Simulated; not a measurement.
Reactions of isobutene, C$_{4}$H$_{8}$.

Isolated molecules relaxed with PBE0-D4/def2-TZVP; ΔE leaves out vibrations. CCSD(T)/CBS is the MP2 limit (def2-TZVPP, def2-QZVPP) plus CCSD(T) − MP2 in def2-TZVPP, frozen cores. Small cases extrapolate CCSD(T) itself. Functionals use def2-TZVPP. B3LYP here is the variant with VWN-RPA as its local correlation; programs differ in this. Open shells (•) are unrestricted, without spin–orbit coupling. Spin–orbit coupling would lower the free atoms: a little for C. One conformer a species, not always the lowest.

```csv
reaction,ωB97X-V (kJ/mol),B3LYP-D4 (kJ/mol),ωB97M-V (kJ/mol)
`C=C(C)C` → 4 C• + 8 H•,4844,4858,4857
`C=C(C)C` + `CB(O)S` → `CSB(C)O` + `C=CC`,25,23,25
`C=C(C)C` + CH₃OH → `C=C(C)OC` + CH₄,-11,-12,-10
`C=C(C)C` → `C=CC` + `[CH2]` (triplet),460,442,452
`C=C(C)C` + `[SiH3]S` → `C=C(C)S[SiH3]` + CH₄,4,-1,3
`C=C(C)C` + `C=CN[SiH3]` → `C=CN(C)[SiH3]` + `C=CC`,36,35,37
```

Task: Give the CCSD(T)/CBS values in the same order. (Best estimate.)

Result: The calculation gave: 4839, 24, -3, 450, 2, 36 kJ/mol.

Largest T1 diagnostic: 0.012, for `CB(O)S`.

Extrapolated directly: `C=C(C)C` → 4 C• + 8 H•.

Wall-clock times of runs on species here: PBE0-D4/def2-TZVP vibrational analysis (11 runs), 1.7 s to 3.8 min each. They ran on 2 to 4 threads of various AMD EPYC, Arm Neoverse and Intel Xeon processors (where recorded), plus one NVIDIA H100 GPU for one of the runs. Some shared hosts and GPUs; development build.
